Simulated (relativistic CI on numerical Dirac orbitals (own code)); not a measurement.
# Sensitivity of the levels of Cm56+ to α and to the nuclear radius

These numbers are calculated, not measured: Dirac-Coulomb-Breit CI, separate exchange-only KLI orbitals for each configuration, derivatives by finite differences, unscaled Slater integrals, QED left out (own radial code, finite nucleus).

Configurations in the expansion (outside the closed core [Ar] 3d10 4s2): 4p6 4d4, 4p6 4d3 4f, 4p5 4d5, 4p6 4d2 4f2, 4p6 4d2 5s2. Levels of other configurations are missing.

With x = (α/α₀)² − 1 an excitation energy changes as ω = ω₀ + qx; K = 2q/ω₀ is the relative enhancement. Terms are leading LS components, so labels can repeat. The field-shift factor is F = δν/δ⟨r²⟩ for the transition from the lowest level.

Lowest level 4p6 4d4 3P_0.

| Level | ω₀ (cm⁻¹) | q (cm⁻¹) | K | F (GHz/fm²) |
| --- | --- | --- | --- | --- |
| 4p6 4d4 5D_1 | 538744 | 604400 | 2.24 | 56.8 |
| 4p6 4d4 3F_4 | 601448 | 601000 | 2 | 58.1 |
| 4p6 4d4 5D_2 | 616728 | 610200 | 1.98 | 59.2 |
| 4p6 4d4 3F_3 | 631397 | 607600 | 1.92 | 59.3 |
| 4p6 4d4 5D_2 | 1117796 | 1.202e+06 | 2.15 | 114 |
| 4p6 4d4 5D_0 | 1119459 | 1.208e+06 | 2.16 | 115 |
| 4p6 4d4 3H_4 | 1138425 | 1.207e+06 | 2.12 | 115 |
| 4p6 4d4 5D_3 | 1145408 | 1.209e+06 | 2.11 | 115 |
| 4p6 4d4 3H_5 | 1166694 | 1.203e+06 | 2.06 | 115 |
| 4p6 4d4 1I_6 | 1184596 | 1.201e+06 | 2.03 | 116 |
| 4p6 4d4 3D_1 | 1188463 | 1.212e+06 | 2.04 | 117 |
| 4p6 4d4 3F_3 | 1201137 | 1.203e+06 | 2 | 116 |
| 4p6 4d4 3G_4 | 1209795 | 1.206e+06 | 1.99 | 117 |

At this charge energies of transitions that change n are usually good to better than 1 %, and those within a shell (Δn = 0) to a few per cent.
